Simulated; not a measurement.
`O[SiH](O)[CH2][GeH3]` + `CO[SiH2]OC` → `CO[SiH2]O[SiH](O)O` + `C[CH2][GeH3]`  (redistribution)

Gas-phase electronic energies from the program, PBE0-D4/def2-TZVP geometries. CCSD(T)/CBS is the MP2 limit (def2-TZVPP, def2-QZVPP) plus CCSD(T) − MP2 in def2-TZVPP, frozen cores. DFT in def2-TZVPP. B3LYP here is the variant with VWN-RPA as its local correlation; programs differ in this. For Ge outer-core shells are correlated without core-valence functions, which leaves a few kJ/mol of doubt a bond. Scalar relativity is left out up to krypton. One conformer a species, not always the lowest.

| level | ΔE (kJ/mol) | difference from CCSD(T)/CBS |
| --- | --- | --- |
| PBE-D4 | -158.8 | 17.2 |
| r2SCAN-D4 | -172.3 | 3.7 |
| PBE0-D4 | -166.3 | 9.7 |
| B3LYP-D4 | -170.7 | 5.3 |
| ωB97X-V | -167.9 | 8.1 |
| ωB97M-V | -170.2 | 5.8 |
| B2PLYP | -173.6 | 2.4 |
| PBE | -158.3 | 17.7 |
| r2SCAN | -172.1 | 3.9 |
| PBE0 | -165.8 | 10.2 |
| B3LYP | -169.8 | 6.2 |
| HF/def2-TZVPP | -181.2 | -5.2 |
| MP2/def2-TZVPP | -177.4 | -1.4 |
| SCS-MP2/def2-TZVPP | -175.5 | 0.5 |
| CCSD/def2-TZVPP | -175.2 | 0.8 |
| CCSD(T)/def2-TZVPP | -173.3 | 2.7 |
| HF/def2-QZVPP | -182.9 | -6.9 |
| MP2/def2-QZVPP | -179.6 | -3.6 |
| SCS-MP2/def2-QZVPP | -177.7 | -1.7 |
| HF/CBS(def2) | -183.2 | -7.2 |
| MP2/CBS(def2) | -180.1 | -4.1 |
| CCSD/CBS(def2) | -178.0 | -2.0 |
| CCSD(T)/CBS | -176.0 | 0 |

Largest T1 diagnostic among the species: 0.012.

In def2-TZVPP, CCSD(T) changes the Hartree–Fock value by +7.9 kJ/mol (the triples alone add +1.9 kJ/mol) and MP2 changes it by +3.8 kJ/mol. From PBE to PBE0 (25 % exact exchange), in def2-TZVPP and without D4, ΔE moves by −7.5 kJ/mol.

CCSD(T)/CBS has its own doubt, a few kJ/mol and more with outer-core shells, so smaller differences from it don't rank the levels.

Wall times of runs on species here (11 to 15 atoms): PBE-D4/def2-TZVPP single point (4 runs), 1.8 to 13 s each on 2 to 4 threads, plus one NVIDIA H100 GPU for 2 of the runs; PBE0-D4/def2-TZVP vibrational analysis (2 runs), 96 s to 3.4 min each on 4 threads. They ran on various AMD EPYC, Arm Neoverse and Intel Xeon processors. The hosts and some GPUs were shared, and the program was a development build.
